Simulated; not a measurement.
Exchange energies: the exact (Fock) value of the Kohn-Sham orbitals and density-functional approximations, as 100 (|E| - |E exact|)/|E exact|, negative where the magnitude is too small. Species: Eu2+ [Xe] 4f7; Ba2+ [Xe]; Mg [Ne] 3s2. All-electron calculation, non-relativistic Kohn-Sham, PBE, spin-polarised, spherical densities, point nucleus. Program: a radial shooting solver on a logarithmic mesh with Libxc functionals. Every spin shell is full or empty, so the densities are truly spherical. Functionals are evaluated on that one density, not self-consistently.

functional           Eu2+      Ba2+        Mg
exact (hartree)  -230.091  -188.849  -15.9554
LDA                 -4.21     -4.66     -8.53
B88                 +0.18     +0.01     +0.16
PBE                 -0.25     -0.43     -0.37
PW91                +0.15     -0.02     +0.04
OPTX                +1.68     +1.33     +0.08
G96                 +0.54     +0.35     +0.18
EV93                -0.29     -0.39     +1.93
APBE                +0.41     +0.27     +0.86
revTPSS             -0.80     -0.94     -0.16
MS2                 -0.51     -0.62     +0.36
TASK                -1.97     -2.19     -2.91

Time and hardware: 3 timed runs behind this took 0.15 to 0.3 s of wall time each, on one thread (processor not recorded).
